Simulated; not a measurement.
Values are calculated unless marked as measured or tabulated.
Db60+, configuration [Kr] 4d9. Code: a radial shooting solver on a logarithmic mesh with Libxc functionals. Model: Dirac Kohn-Sham, PBE, spin-unpolarised, spherical densities, point nucleus; open shells fill j = l - 1/2 first.

Spin-orbit splittings of the eigenvalues, e(l+1/2) - e(l-1/2), with zeta = 2 splitting/(2l+1) and mean radii in bohr:

shell  occ.  splitting (eV)  zeta (eV)  <r> j=l-1/2  <r> j=l+1/2
2p        6            7596       5064      0.03588      0.04808
3p        6            1845       1230       0.1102       0.1311
3d       10           340.2      136.1       0.1122       0.1180
4p        6           601.7      401.2       0.2371       0.2691
4d        9           111.7      44.68       0.2566       0.2648
5p        0           255.1      170.1       0.4209       0.4631

Run time: the calculation behind this took 0.17 s on one thread of Arm Neoverse N1. The host was shared with other jobs.
